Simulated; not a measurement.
The numbers below are computed, except where a source is named.
Task: Sg+, 105 electrons, occupied as [Rn] 5f14 6d3 7s2. Level of theory: Dirac Kohn-Sham, PBE, spin-unpolarised, spherical densities, point nucleus; open shells are shared between the two j in proportion to 2j + 1 (a radial shooting solver on a logarithmic mesh with Libxc functionals).

Spin-orbit splittings of the eigenvalues, e(l+1/2) - e(l-1/2), with zeta = 2 splitting/(2l+1) and mean radii in bohr:

shell  occ.  splitting (eV)  zeta (eV)  <r> j=l-1/2  <r> j=l+1/2
2p        6            7996       5331      0.03519      0.04757
3p        6            1910       1273       0.1092       0.1313
3d       10           346.7      138.7       0.1122       0.1184
4p        6           531.8      354.6       0.2487       0.2898
4d       10           90.26      36.10       0.2821       0.2934
4f       14           25.90      7.399       0.2738       0.2791
5p        6           144.9      96.61       0.5179       0.6019
5d       10           20.96      8.384       0.6471       0.6742
5f       14               ?          ?       0.8524       0.8763
6p        6           25.29      16.86        1.180        1.439
6d        3           1.592     0.6368        2.077        2.231

Estimate the 5f splitting.

Result: 3.698 eV (zeta = 1.057 eV).

Timing: the calculation behind this took 0.31 s on one thread (processor not recorded).
